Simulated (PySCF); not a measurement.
O3Re (SMILES [O]=[Re](=[O])=[O]), doublet, geometry from GFN2-xTB (such geometries of metal compounds can be far from the true shape) (the multiplicity is a formal guess) (core potentials on Re).

Here is a job for PySCF.
```python
from pyscf import gto, scf, dft, solvent

mol = gto.M(
    atom='''
Re   -0.00000000    0.00000000   -0.00000000
O    -1.11919817   -1.20806922   -0.09827581
O    -0.12030461    1.31803860   -0.98488324
O     1.23950278   -0.10996938    1.08315905
''',
    basis='def2-svp',
    ecp={'Re': 'def2-svp'},
    spin=1,
    verbose=4,
)

mf = dft.UKS(mol)
mf.xc = 'pbe'
mf = mf.PCM()
mf.with_solvent.method = 'IEF-PCM'
mf.with_solvent.eps = 2.3741
mf.with_solvent.vdw_scale = 1.4
mf.kernel()
mf.analyze()
```

Problem. What is the computed <S^2> (PBE/def2-SVP, IEF-PCM(toluene) (PySCF))?

Solution. 0.755

Problem. Give the total energy at the level PBE/def2-SVP, IEF-PCM(toluene).

Solution. -303.667577 Ha

These values belong to the state on which the SCF converged, which isn't shown to be the lowest.
